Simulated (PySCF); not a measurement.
Level of theory: PBE-D3(BJ)/def2-TZVP // PBE0-D4/def2-TZVP run with PySCF 2.14.0. All species are isolated molecules in the gas phase. Excitations are Tamm–Dancoff values on a coarser integration grid. The basis has no diffuse functions, so Rydberg states are missing or too high.

Reference species (SMILES): `C1=CN=C[CH+]C1` (not the most basic site) (charge +1, multiplicity 1).

```yaml
S1 oscillator strength: 0.001
T1 excitation (TDA): 0.98 eV
```

Changed species: `C1=CN=CC[CH+]1` (not the most basic site) (proton added at C2; the reference has proton added at C1).

Question: What does the change do to the S1 oscillator strength and T1 excitation (TDA)?

Answer: the S1 oscillator strength stays essentially unchanged; the T1 excitation (TDA) rises by 0.71 eV, to 1.69 eV.
